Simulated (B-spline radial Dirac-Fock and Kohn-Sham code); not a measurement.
## Lr¹⁹⁺: scattering cross sections and density moments

System: Lr¹⁹⁺ in the configuration [Xe] 4f14 5d10 5f4 6s2.

The computed values come from a radial finite-basis atomic code: relativistic Hartree-Fock (Dirac-Fock) wave functions, averaged over the configuration.

- Sum of ⟨r⟩: 28.17 bohr
- Sum of ⟨r²⟩: 16.19 bohr²
- Sum of ⟨1/r⟩: 960.80 per bohr
- Langevin diamagnetic susceptibility: -12.8 × 10⁻⁶ cm³/mol
- Lamb shielding (α²/3)Σ⟨1/r⟩: 17050 ppm

Coherent scattering is the Thomson cross section weighted by f₀², without anomalous dispersion; incoherent scattering is Klein-Nishina weighted by S. The Lamb formula is the non-relativistic shielding expression. Electron correlation is left out. A dash stands where the photon energy is too low for the impulse approximation behind that column.

| hν (keV) | coherent (b) | incoherent (b) | incoherent per electron (b) |
| --- | --- | --- | --- |
| 1 | 4651 | – | – |
| 2 | 4527 | 0.8934 | 0.0106 |
| 8.0478 | 3028 | 7.545 | 0.0898 |
| 10 | 2594 | 9.599 | 0.114 |
| 17.4793 | 1555 | 16.21 | 0.193 |
| 100 | 133.1 | 32.16 | 0.383 |
| 200 | 40.84 | 30.31 | 0.361 |
| 500 | 7.761 | 23.31 | 0.277 |

Incoherent scattering overtakes coherent scattering between 200 and 500 keV.
